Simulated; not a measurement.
## Molecular dynamics of C₂H₁₀OSi₂

Input:

```yaml
crystal:
  periodic: [false, false, false]
  atoms:
    - { symbol: Si, position_ang: [-1.803126, 0.217495, 1.892306] }
    - { symbol: C, position_ang: [-1.301872, 0.038301, 0.094353] }
    - { symbol: C, position_ang: [0.234925, -0.019742, -0.101917] }
    - { symbol: O, position_ang: [0.50511, -0.159761, -1.523536] }
    - { symbol: Si, position_ang: [2.202712, -0.224966, -1.787768] }
    - { symbol: H, position_ang: [-1.246839, 1.430439, 2.441537] }
    - { symbol: H, position_ang: [-1.311966, -0.903994, 2.656089] }
    - { symbol: H, position_ang: [-3.240861, 0.26785, 2.003531] }
    - { symbol: H, position_ang: [-1.739518, -0.874462, -0.32961] }
    - { symbol: H, position_ang: [-1.693958, 0.879245, -0.49173] }
    - { symbol: H, position_ang: [0.692437, 0.904106, 0.321278] }
    - { symbol: H, position_ang: [0.64677, -0.871362, 0.4872] }
    - { symbol: H, position_ang: [2.855182, 0.981267, -1.320925] }
    - { symbol: H, position_ang: [2.800483, -1.350477, -1.098893] }
    - { symbol: H, position_ang: [2.378722, -0.364737, -3.212415] }
basis:
  gaussian: { orbitals: STO-3G }
hamiltonian:
  xc: pbe0
  dispersion: d4
md:
  timestep: 0.5
  n_steps: 140
  ensemble: nve
  temperature: 300.0
  initial_velocities: maxwell_boltzmann
  seed: 882361
  masses: [{ species: H, mass: 2.014 }]
```

Run as:

```bash
$ dft run input.yaml --threads 1 --pin off --max-ram 2048MiB --backend cpu --events-out ev --progress --plain --runs-dir out
```

It starts from a relaxed structure.

Output, in part (one step line in 2, the closing report, with atoms numbered from 0):

```
md step     0: t =     0.00 fs  T =   300.0 K  F+E_penalty+E_count = -19792.57067759 eV  E_kin = 0.504114 eV  conserved = -19792.06656359 eV  (22 SCF iters)
md step     2: t =     1.00 fs  T =   284.0 K  F+E_penalty+E_count = -19792.54362846 eV  E_kin = 0.477293 eV  conserved = -19792.06633570 eV  (20 SCF iters)
md step     4: t =     2.00 fs  T =   244.0 K  F+E_penalty+E_count = -19792.47578850 eV  E_kin = 0.409946 eV  conserved = -19792.06584200 eV  (20 SCF iters)
md step     6: t =     3.00 fs  T =   197.4 K  F+E_penalty+E_count = -19792.39716183 eV  E_kin = 0.331781 eV  conserved = -19792.06538087 eV  (20 SCF iters)
md step     8: t =     4.00 fs  T =   161.3 K  F+E_penalty+E_count = -19792.33615315 eV  E_kin = 0.270973 eV  conserved = -19792.06518028 eV  (19 SCF iters)
md step    10: t =     5.00 fs  T =   142.8 K  F+E_penalty+E_count = -19792.30529998 eV  E_kin = 0.239999 eV  conserved = -19792.06530133 eV  (19 SCF iters)
md step    12: t =     6.00 fs  T =   138.0 K  F+E_penalty+E_count = -19792.29750055 eV  E_kin = 0.231879 eV  conserved = -19792.06562161 eV  (19 SCF iters)
md step    14: t =     7.00 fs  T =   135.5 K  F+E_penalty+E_count = -19792.29363575 eV  E_kin = 0.227734 eV  conserved = -19792.06590220 eV  (19 SCF iters)
md step    16: t =     8.00 fs  T =   125.8 K  F+E_penalty+E_count = -19792.27723484 eV  E_kin = 0.211309 eV  conserved = -19792.06592559 eV  (20 SCF iters)
md step    18: t =     9.00 fs  T =   108.2 K  F+E_penalty+E_count = -19792.24745410 eV  E_kin = 0.181788 eV  conserved = -19792.06566659 eV  (20 SCF iters)
md step    20: t =    10.00 fs  T =    92.0 K  F+E_penalty+E_count = -19792.22003499 eV  E_kin = 0.154673 eV  conserved = -19792.06536156 eV  (20 SCF iters)
md step    22: t =    11.00 fs  T =    88.1 K  F+E_penalty+E_count = -19792.21325710 eV  E_kin = 0.147967 eV  conserved = -19792.06529059 eV  (23 SCF iters)
md step    24: t =    12.00 fs  T =    99.0 K  F+E_penalty+E_count = -19792.23176855 eV  E_kin = 0.166298 eV  conserved = -19792.06547040 eV  (20 SCF iters)
md step    26: t =    13.00 fs  T =   118.8 K  F+E_penalty+E_count = -19792.26523655 eV  E_kin = 0.199549 eV  conserved = -19792.06568801 eV  (20 SCF iters)
md step    28: t =    14.00 fs  T =   139.5 K  F+E_penalty+E_count = -19792.30026723 eV  E_kin = 0.234479 eV  conserved = -19792.06578809 eV  (20 SCF iters)
md step    30: t =    15.00 fs  T =   157.2 K  F+E_penalty+E_count = -19792.32990165 eV  E_kin = 0.264115 eV  conserved = -19792.06578642 eV  (20 SCF iters)
md step    32: t =    16.00 fs  T =   171.2 K  F+E_penalty+E_count = -19792.35345252 eV  E_kin = 0.287685 eV  conserved = -19792.06576797 eV  (20 SCF iters)
md step    34: t =    17.00 fs  T =   182.0 K  F+E_penalty+E_count = -19792.37162409 eV  E_kin = 0.305838 eV  conserved = -19792.06578658 eV  (19 SCF iters)
md step    36: t =    18.00 fs  T =   188.8 K  F+E_penalty+E_count = -19792.38308599 eV  E_kin = 0.317247 eV  conserved = -19792.06583893 eV  (19 SCF iters)
md step    38: t =    19.00 fs  T =   189.6 K  F+E_penalty+E_count = -19792.38450622 eV  E_kin = 0.318622 eV  conserved = -19792.06588472 eV  (20 SCF iters)
md step    40: t =    20.00 fs  T =   182.9 K  F+E_penalty+E_count = -19792.37312711 eV  E_kin = 0.307259 eV  conserved = -19792.06586807 eV  (20 SCF iters)
md step    42: t =    21.00 fs  T =   169.4 K  F+E_penalty+E_count = -19792.35044511 eV  E_kin = 0.284710 eV  conserved = -19792.06573523 eV  (20 SCF iters)
md step    44: t =    22.00 fs  T =   154.6 K  F+E_penalty+E_count = -19792.32531085 eV  E_kin = 0.259815 eV  conserved = -19792.06549614 eV  (20 SCF iters)
md step    46: t =    23.00 fs  T =   147.2 K  F+E_penalty+E_count = -19792.31261502 eV  E_kin = 0.247313 eV  conserved = -19792.06530204 eV  (23 SCF iters)
md step    48: t =    24.00 fs  T =   153.7 K  F+E_penalty+E_count = -19792.32366781 eV  E_kin = 0.258289 eV  conserved = -19792.06537872 eV  (19 SCF iters)
md step    50: t =    25.00 fs  T =   171.1 K  F+E_penalty+E_count = -19792.35331678 eV  E_kin = 0.287560 eV  conserved = -19792.06575642 eV  (19 SCF iters)
md step    52: t =    26.00 fs  T =   186.1 K  F+E_penalty+E_count = -19792.37882698 eV  E_kin = 0.312676 eV  conserved = -19792.06615065 eV  (20 SCF iters)
md step    54: t =    27.00 fs  T =   184.7 K  F+E_penalty+E_count = -19792.37661103 eV  E_kin = 0.310385 eV  conserved = -19792.06622652 eV  (20 SCF iters)
md step    56: t =    28.00 fs  T =   164.2 K  F+E_penalty+E_count = -19792.34189291 eV  E_kin = 0.275975 eV  conserved = -19792.06591802 eV  (19 SCF iters)
md step    58: t =    29.00 fs  T =   135.4 K  F+E_penalty+E_count = -19792.29295918 eV  E_kin = 0.227508 eV  conserved = -19792.06545138 eV  (20 SCF iters)
md step    60: t =    30.00 fs  T =   114.7 K  F+E_penalty+E_count = -19792.25789797 eV  E_kin = 0.192757 eV  conserved = -19792.06514078 eV  (20 SCF iters)
md step    62: t =    31.00 fs  T =   113.3 K  F+E_penalty+E_count = -19792.25560444 eV  E_kin = 0.190432 eV  conserved = -19792.06517282 eV  (20 SCF iters)
md step    64: t =    32.00 fs  T =   130.2 K  F+E_penalty+E_count = -19792.28427570 eV  E_kin = 0.218768 eV  conserved = -19792.06550809 eV  (21 SCF iters)
md step    66: t =    33.00 fs  T =   153.4 K  F+E_penalty+E_count = -19792.32361802 eV  E_kin = 0.257690 eV  conserved = -19792.06592793 eV  (21 SCF iters)
md step    68: t =    34.00 fs  T =   167.9 K  F+E_penalty+E_count = -19792.34822023 eV  E_kin = 0.282056 eV  conserved = -19792.06616465 eV  (21 SCF iters)
md step    70: t =    35.00 fs  T =   165.4 K  F+E_penalty+E_count = -19792.34391340 eV  E_kin = 0.277856 eV  conserved = -19792.06605721 eV  (21 SCF iters)
md step    72: t =    36.00 fs  T =   149.8 K  F+E_penalty+E_count = -19792.31734946 eV  E_kin = 0.251673 eV  conserved = -19792.06567678 eV  (20 SCF iters)
md step    74: t =    37.00 fs  T =   134.5 K  F+E_penalty+E_count = -19792.29129824 eV  E_kin = 0.225976 eV  conserved = -19792.06532260 eV  (20 SCF iters)
md step    76: t =    38.00 fs  T =   131.8 K  F+E_penalty+E_count = -19792.28674733 eV  E_kin = 0.221459 eV  conserved = -19792.06528855 eV  (20 SCF iters)
md step    78: t =    39.00 fs  T =   143.0 K  F+E_penalty+E_count = -19792.30587505 eV  E_kin = 0.240304 eV  conserved = -19792.06557097 eV  (20 SCF iters)
md step    80: t =    40.00 fs  T =   158.5 K  F+E_penalty+E_count = -19792.33220448 eV  E_kin = 0.266319 eV  conserved = -19792.06588556 eV  (19 SCF iters)
md step    82: t =    41.00 fs  T =   167.1 K  F+E_penalty+E_count = -19792.34685927 eV  E_kin = 0.280875 eV  conserved = -19792.06598475 eV  (20 SCF iters)
md step    84: t =    42.00 fs  T =   165.1 K  F+E_penalty+E_count = -19792.34323273 eV  E_kin = 0.277363 eV  conserved = -19792.06587023 eV  (20 SCF iters)
md step    86: t =    43.00 fs  T =   155.8 K  F+E_penalty+E_count = -19792.32755857 eV  E_kin = 0.261849 eV  conserved = -19792.06570915 eV  (20 SCF iters)
md step    88: t =    44.00 fs  T =   145.1 K  F+E_penalty+E_count = -19792.30950833 eV  E_kin = 0.243879 eV  conserved = -19792.06562908 eV  (20 SCF iters)
md step    90: t =    45.00 fs  T =   136.2 K  F+E_penalty+E_count = -19792.29442778 eV  E_kin = 0.228798 eV  conserved = -19792.06562953 eV  (19 SCF iters)
md step    92: t =    46.00 fs  T =   129.2 K  F+E_penalty+E_count = -19792.28280899 eV  E_kin = 0.217162 eV  conserved = -19792.06564731 eV  (19 SCF iters)
md step    94: t =    47.00 fs  T =   123.9 K  F+E_penalty+E_count = -19792.27382658 eV  E_kin = 0.208188 eV  conserved = -19792.06563891 eV  (19 SCF iters)
md step    96: t =    48.00 fs  T =   120.5 K  F+E_penalty+E_count = -19792.26813662 eV  E_kin = 0.202540 eV  conserved = -19792.06559651 eV  (19 SCF iters)
md step    98: t =    49.00 fs  T =   120.8 K  F+E_penalty+E_count = -19792.26850049 eV  E_kin = 0.202958 eV  conserved = -19792.06554262 eV  (19 SCF iters)
md step   100: t =    50.00 fs  T =   126.5 K  F+E_penalty+E_count = -19792.27814943 eV  E_kin = 0.212605 eV  conserved = -19792.06554455 eV  (19 SCF iters)
md step   102: t =    51.00 fs  T =   137.4 K  F+E_penalty+E_count = -19792.29657523 eV  E_kin = 0.230904 eV  conserved = -19792.06567116 eV  (19 SCF iters)
md step   104: t =    52.00 fs  T =   148.8 K  F+E_penalty+E_count = -19792.31583635 eV  E_kin = 0.249961 eV  conserved = -19792.06587488 eV  (20 SCF iters)
md step   106: t =    53.00 fs  T =   153.4 K  F+E_penalty+E_count = -19792.32382659 eV  E_kin = 0.257851 eV  conserved = -19792.06597563 eV  (20 SCF iters)
md step   108: t =    54.00 fs  T =   148.1 K  F+E_penalty+E_count = -19792.31473808 eV  E_kin = 0.248895 eV  conserved = -19792.06584292 eV  (21 SCF iters)
md step   110: t =    55.00 fs  T =   137.4 K  F+E_penalty+E_count = -19792.29650192 eV  E_kin = 0.230946 eV  conserved = -19792.06555556 eV  (21 SCF iters)
md step   112: t =    56.00 fs  T =   131.4 K  F+E_penalty+E_count = -19792.28616734 eV  E_kin = 0.220829 eV  conserved = -19792.06533876 eV  (21 SCF iters)
md step   114: t =    57.00 fs  T =   137.7 K  F+E_penalty+E_count = -19792.29667025 eV  E_kin = 0.231313 eV  conserved = -19792.06535695 eV  (20 SCF iters)
md step   116: t =    58.00 fs  T =   155.5 K  F+E_penalty+E_count = -19792.32693120 eV  E_kin = 0.261343 eV  conserved = -19792.06558863 eV  (20 SCF iters)
md step   118: t =    59.00 fs  T =   176.7 K  F+E_penalty+E_count = -19792.36285427 eV  E_kin = 0.296974 eV  conserved = -19792.06588069 eV  (20 SCF iters)
md step   120: t =    60.00 fs  T =   190.7 K  F+E_penalty+E_count = -19792.38645653 eV  E_kin = 0.320384 eV  conserved = -19792.06607277 eV  (20 SCF iters)
md step   122: t =    61.00 fs  T =   190.4 K  F+E_penalty+E_count = -19792.38603374 eV  E_kin = 0.319974 eV  conserved = -19792.06605994 eV  (20 SCF iters)
md step   124: t =    62.00 fs  T =   176.7 K  F+E_penalty+E_count = -19792.36279739 eV  E_kin = 0.296969 eV  conserved = -19792.06582812 eV  (20 SCF iters)
md step   126: t =    63.00 fs  T =   158.2 K  F+E_penalty+E_count = -19792.33135577 eV  E_kin = 0.265858 eV  conserved = -19792.06549802 eV  (20 SCF iters)
md step   128: t =    64.00 fs  T =   146.7 K  F+E_penalty+E_count = -19792.31186712 eV  E_kin = 0.246566 eV  conserved = -19792.06530099 eV  (21 SCF iters)
md step   130: t =    65.00 fs  T =   149.1 K  F+E_penalty+E_count = -19792.31599205 eV  E_kin = 0.250572 eV  conserved = -19792.06542005 eV  (21 SCF iters)
md step   132: t =    66.00 fs  T =   161.1 K  F+E_penalty+E_count = -19792.33643584 eV  E_kin = 0.270641 eV  conserved = -19792.06579514 eV  (20 SCF iters)
md step   134: t =    67.00 fs  T =   169.5 K  F+E_penalty+E_count = -19792.35090765 eV  E_kin = 0.284776 eV  conserved = -19792.06613207 eV  (20 SCF iters)
md step   136: t =    68.00 fs  T =   162.7 K  F+E_penalty+E_count = -19792.33952121 eV  E_kin = 0.273365 eV  conserved = -19792.06615640 eV  (20 SCF iters)
md step   138: t =    69.00 fs  T =   139.9 K  F+E_penalty+E_count = -19792.30087743 eV  E_kin = 0.235017 eV  conserved = -19792.06586079 eV  (20 SCF iters)
md step   140: t =    70.00 fs  T =   111.3 K  F+E_penalty+E_count = -19792.25252779 eV  E_kin = 0.187035 eV  conserved = -19792.06549238 eV  (22 SCF iters)
Total energy: -19792.25254791 eV, -727.3518654651 hartree
Atom 0 at    -1.884217     0.256235     1.882166 Å, force    -0.126397    -0.515419     0.224363 eV/Å
Atom 1 at    -1.218665     0.017515     0.160635 Å, force    -0.868877     0.231003    -1.297246 eV/Å
Atom 2 at     0.313109    -0.094877     0.003138 Å, force    -0.344945    -1.325647    -0.484125 eV/Å
Atom 3 at     0.545419    -0.230713    -1.446305 Å, force    -0.074716     0.285963     0.987529 eV/Å
Atom 4 at     2.210733    -0.177092    -1.873493 Å, force    -0.495798    -0.064639     0.653501 eV/Å
Atom 5 at    -1.192213     1.293575     2.602255 Å, force    -0.249122     0.397504    -0.162097 eV/Å
Atom 6 at    -1.641162    -0.919194     2.660209 Å, force     0.049325    -0.393042     0.102434 eV/Å
Atom 7 at    -3.326642     0.389196     1.786372 Å, force     0.264700     0.375202     0.151357 eV/Å
Atom 8 at    -1.720980    -0.849598    -0.316078 Å, force     0.349939     0.174237     0.342600 eV/Å
Atom 9 at    -1.522862     0.882222    -0.482929 Å, force     0.197603    -0.519141     0.578027 eV/Å
Atom 10 at     0.678893     0.831354     0.427483 Å, force     1.054546     0.975953     0.269903 eV/Å
Atom 11 at     0.736923    -0.943282     0.638045 Å, force    -0.335466     0.638113    -0.787128 eV/Å
Atom 12 at     2.883570     1.083710    -1.551142 Å, force    -0.078927    -0.489435     0.116693 eV/Å
Atom 13 at     2.812878    -1.370022    -1.340551 Å, force     0.573203     0.113525     0.386124 eV/Å
Atom 14 at     2.168293    -0.372227    -3.266098 Å, force     0.084931     0.115822    -1.081935 eV/Å
Dipole moment:     0.153337     0.124983     0.131424 e Å
```

The run went to its last step. The conserved energy stayed within 0.097 meV per atom of its start (net change 0.071 meV per atom), so the integration is sound. Over the second half the temperature averaged 0.50 of the 300 K drawn at the start: a run that starts near a minimum puts about half its kinetic energy into the potential. A run of 0.07 ps of so small a system gives no equilibrium averages. Limits of this set-up: minimal basis.

The same pairs are bonded in the first frame and the last. Pairs count as bonded within 1.25 times the sum of covalent radii (0.12 Å more for H–H).

Last frame:

```xyz
15
Properties=species:S:1:pos:R:3
Si -1.884 0.256 1.882
C -1.219 0.018 0.161
C 0.313 -0.095 0.003
O 0.545 -0.231 -1.446
Si 2.211 -0.177 -1.873
H -1.192 1.294 2.602
H -1.641 -0.919 2.660
H -3.327 0.389 1.786
H -1.721 -0.850 -0.316
H -1.523 0.882 -0.483
H 0.679 0.831 0.427
H 0.737 -0.943 0.638
H 2.884 1.084 -1.551
H 2.813 -1.370 -1.341
H 2.168 -0.372 -3.266
```

Run time: 12 min on 1 thread of Arm Neoverse N1, with other jobs on the host, peak memory 0.12 GiB.
